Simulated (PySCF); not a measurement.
# Two-component Hartree-Fock for Lr (lawrencium, neutral)

Start: [Rn] 5f14 7s2 7p1; 7p1/2 filled at m_j = +1/2. Calculated with PySCF 2.14 in dyall-v3z (33s29p20d13f2g, 329 functions): generalised Hartree-Fock with the X2C-1e Hamiltonian and a Gaussian nucleus; one run each with spin-orbit coupling (SO) switched off, then screened by Boettger's factors.

```json
{"spinor shell": "1s1/2", "electrons": "2", "ε, spin-free (eV)": "-154064.5", "ε, screened SO (eV)": "-153893.9", "weight of nominal j (screened SO)": "1.000", "rms radius, screened SO (bohr)": "0.0127"}
{"spinor shell": "2s1/2", "electrons": "2", "ε, spin-free (eV)": "-30338.5", "ε, screened SO (eV)": "-30283.1", "weight of nominal j (screened SO)": "1.000", "rms radius, screened SO (bohr)": "0.0517"}
{"spinor shell": "2p1/2", "electrons": "2", "ε, spin-free (eV)": "-24143.3", "ε, screened SO (eV)": "-29304.7", "weight of nominal j (screened SO)": "1.000", "rms radius, screened SO (bohr)": "0.0427"}
{"spinor shell": "2p3/2", "electrons": "4", "ε, spin-free (eV)": "-24143.3", "ε, screened SO (eV)": "-22487.0", "weight of nominal j (screened SO)": "1.000", "rms radius, screened SO (bohr)": "0.0538"}
{"spinor shell": "3s1/2", "electrons": "2", "ε, spin-free (eV)": "-8027.8", "ε, screened SO (eV)": "-8009.1", "weight of nominal j (screened SO)": "1.000", "rms radius, screened SO (bohr)": "0.133"}
{"spinor shell": "3p1/2", "electrons": "2", "ε, spin-free (eV)": "-6335.8", "ε, screened SO (eV)": "-7559.4", "weight of nominal j (screened SO)": "1.000", "rms radius, screened SO (bohr)": "0.125"}
{"spinor shell": "3p3/2", "electrons": "4", "ε, spin-free (eV)": "-6335.8", "ε, screened SO (eV)": "-5927.4", "weight of nominal j (screened SO)": "1.000", "rms radius, screened SO (bohr)": "0.147"}
{"spinor shell": "3d3/2", "electrons": "4", "ε, spin-free (eV)": "-5065.3", "ε, screened SO (eV)": "-5243.8", "weight of nominal j (screened SO)": "1.000", "rms radius, screened SO (bohr)": "0.127"}
{"spinor shell": "3d5/2", "electrons": "6", "ε, spin-free (eV)": "-5065.3", "ε, screened SO (eV)": "-4935.4", "weight of nominal j (screened SO)": "1.000", "rms radius, screened SO (bohr)": "0.132"}
{"spinor shell": "4s1/2", "electrons": "2", "ε, spin-free (eV)": "-2227.9", "ε, screened SO (eV)": "-2221.3", "weight of nominal j (screened SO)": "1.000", "rms radius, screened SO (bohr)": "0.283"}
{"spinor shell": "4p1/2", "electrons": "2", "ε, spin-free (eV)": "-1671.1", "ε, screened SO (eV)": "-2009.6", "weight of nominal j (screened SO)": "1.000", "rms radius, screened SO (bohr)": "0.280"}
{"spinor shell": "4p3/2", "electrons": "4", "ε, spin-free (eV)": "-1671.1", "ε, screened SO (eV)": "-1555.3", "weight of nominal j (screened SO)": "1.000", "rms radius, screened SO (bohr)": "0.321"}
{"spinor shell": "4d3/2", "electrons": "4", "ε, spin-free (eV)": "-1180.3", "ε, screened SO (eV)": "-1226.2", "weight of nominal j (screened SO)": "1.000", "rms radius, screened SO (bohr)": "0.316"}
{"spinor shell": "4f5/2", "electrons": "6", "ε, spin-free (eV)": "-699.83", "ε, screened SO (eV)": "-709.31", "weight of nominal j (screened SO)": "1.000", "rms radius, screened SO (bohr)": "0.309"}
{"spinor shell": "4f7/2", "electrons": "8", "ε, spin-free (eV)": "-699.83", "ε, screened SO (eV)": "-686.71", "weight of nominal j (screened SO)": "1.000", "rms radius, screened SO (bohr)": "0.314"}
{"spinor shell": "5s1/2", "electrons": "2", "ε, spin-free (eV)": "-541.87", "ε, screened SO (eV)": "-539.49", "weight of nominal j (screened SO)": "1.000", "rms radius, screened SO (bohr)": "0.571"}
{"spinor shell": "5p1/2", "electrons": "2", "ε, spin-free (eV)": "-360.19", "ε, screened SO (eV)": "-448.63", "weight of nominal j (screened SO)": "1.000", "rms radius, screened SO (bohr)": "0.589"}
{"spinor shell": "5p3/2", "electrons": "4", "ε, spin-free (eV)": "-360.19", "ε, screened SO (eV)": "-329.20", "weight of nominal j (screened SO)": "1.000", "rms radius, screened SO (bohr)": "0.673"}
{"spinor shell": "5d3/2", "electrons": "4", "ε, spin-free (eV)": "-185.47", "ε, screened SO (eV)": "-195.27", "weight of nominal j (screened SO)": "1.000", "rms radius, screened SO (bohr)": "0.737"}
{"spinor shell": "5d5/2", "electrons": "6", "ε, spin-free (eV)": "-185.47", "ε, screened SO (eV)": "-176.76", "weight of nominal j (screened SO)": "1.000", "rms radius, screened SO (bohr)": "0.767"}
{"spinor shell": "6s1/2", "electrons": "2", "ε, spin-free (eV)": "-86.371", "ε, screened SO (eV)": "-85.472", "weight of nominal j (screened SO)": "1.000", "rms radius, screened SO (bohr)": "1.26"}
{"spinor shell": "6p1/2", "electrons": "2", "ε, spin-free (eV)": "-39.991", "ε, screened SO (eV)": "-55.081", "weight of nominal j (screened SO)": "1.000", "rms radius, screened SO (bohr)": "1.39"}
{"spinor shell": "6p3/2", "electrons": "4", "ε, spin-free (eV)": "-39.991", "ε, screened SO (eV)": "-34.374", "weight of nominal j (screened SO)": "1.000", "rms radius, screened SO (bohr)": "1.69"}
{"spinor shell": "5f5/2", "electrons": "6", "ε, spin-free (eV)": "-23.828", "ε, screened SO (eV)": "-24.443", "weight of nominal j (screened SO)": "1.000", "rms radius, screened SO (bohr)": "1.05"}
{"spinor shell": "5f7/2", "electrons": "8", "ε, spin-free (eV)": "-23.828", "ε, screened SO (eV)": "-21.379", "weight of nominal j (screened SO)": "1.000", "rms radius, screened SO (bohr)": "1.09"}
{"spinor shell": "7s1/2", "electrons": "2", "ε, spin-free (eV)": "-8.467", "ε, screened SO (eV)": "-8.219", "weight of nominal j (screened SO)": "0.942", "rms radius, screened SO (bohr)": "3.75"}
{"spinor shell": "7p1/2", "electrons": "1", "ε, spin-free (eV)": "-4.114", "ε, screened SO (eV)": "-5.039", "weight of nominal j (screened SO)": "0.993", "rms radius, screened SO (bohr)": "4.77"}
```

Q: Where does 4d5/2 lie, and what is the 4d spin-orbit splitting (screened SO)?

A: At -1145.0 eV, 81.201 eV above 4d3/2.

| quantity | spin-free | screened SO |
| --- | --- | --- |
| E (hartree) | -37486.47110 | -37679.93038 |
| M_J | 1/2 | 1/2 |
| ⟨J²⟩ | 1.228 | 1.003 |
| ⟨L²⟩ | 2.429 | 3.416 |
| ⟨S²⟩ | 0.894 | 1.704 |

⟨J²⟩ departs a little from M_J(M_J + 1) because the unrestricted spinors polarise the closed shells.

Breit and QED terms are absent; they matter most for the inner s and p1/2 levels.

Densities and radii are taken from the X2C orbitals without a picture-change correction, which distorts them close to the nucleus.

Without spin-orbit coupling the j labels of p, d and f shells carry no meaning; the spin-free column gives the mean over the occupied spinors of each nl shell, and its ⟨J²⟩ belongs to a mixture of degenerate components.

Of two timed runs behind this, the shorter took 1.7 min of wall time and the longer 2.5 min, on 8 threads of Intel Xeon 6975P-C. The hosts were shared with other jobs, which can slow a run. Work shared with other runs, such as the integrals, isn't counted.
